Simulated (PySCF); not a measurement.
Compound: Ni(CO)4, C₄NiO₄ (singlet state).
Geometry (PBE0-D3(BJ)/def2-SVP, Å), atoms numbered from 1 in this order:
```xyz
9
C4NiO4 angstrom
Ni    -0.0104    0.0008    0.0088
C     -0.0146   -0.0179    1.8198
O     -0.0081   -0.0288    2.9576
C      1.6991    0.0005   -0.5832
O      2.7732   -0.0016   -0.9581
C     -0.8473    1.4885   -0.5958
O     -1.3659    2.4238   -0.9841
C     -0.8526   -1.4700   -0.6281
O     -1.3733   -2.3953   -1.0370
```

Method used: PySCF, TDDFT CAM-B3LYP/def2-SVPD, vertical, gas phase, core orbitals frozen in the response.

Kohn–Sham orbitals with the atoms that hold most of them (Löwdin shares over 4%, at most four atoms):

| orbital | ε (eV) | atoms |
| --- | --- | --- |
| HOMO-3 | -10.60 | Ni1 83% |
| HOMO-2 | -9.15 | Ni1 65%, C2 7%, C8 6%, C6 6% |
| HOMO-1 | -9.14 | Ni1 64%, C6 6%, C8 6%, C2 5% |
| HOMO | -9.12 | Ni1 64%, C4 7%, C8 6%, C2 6% |
| LUMO | 0.02 | Ni1 21%, C4 15%, C6 13%, C8 12% |
| LUMO+1 | 0.03 | Ni1 21%, C4 15%, C2 14%, O5 12% |
| LUMO+2 | 0.05 | Ni1 21%, C6 14%, C2 14%, C8 13% |

(1) The HOMO–LUMO gap is 9.14 eV. Where does the response calculation put the lowest singlet, and from which orbitals?

Results:

(1) S1 is at 4.67 eV (f = 0.0001), 4.46 eV below the gap, made of HOMO→LUMO/LUMO+1 (≥57%), HOMO-2→LUMO+2 (34%). S1/S2/S3 lie within about 0.01 eV of each other. Without the coupling terms of the response equations the lowest excitation would equal the gap.

For S1 the Löwdin share of nickel is 64% in HOMO and 21% in LUMO.

Next come S2 at 4.67 eV (f 0.0000), HOMO-1→LUMO/LUMO+1 (≥48%), HOMO-2→LUMO/LUMO+1 (≥41%); S3 at 4.68 eV (f 0.0001), HOMO→LUMO/LUMO+1 (≥49%), HOMO-1→LUMO+2 (38%); S4 at 4.85 eV (f 0.0000), HOMO-1→LUMO+2 (29%), HOMO-2→LUMO/LUMO+1 (≥20%), HOMO→LUMO/LUMO+1 (≥18%); S5 at 4.86 eV (f 0.0000), HOMO-2→LUMO+2 (40%), HOMO→LUMO/LUMO+1 (≥21%), HOMO-1→LUMO/LUMO+1 (≥12%).

Orbitals of the list HOMO-3 to LUMO+2 that lie within 0.01 eV of each other are written together with a slash and their weights summed (≥ marks a lower bound); for degenerate orbitals outside that list single weights are arbitrary.

Löwdin shares depend on the basis, the more so with diffuse functions.

The run took about 2.3 min of CPU time (one thread, shared machine).
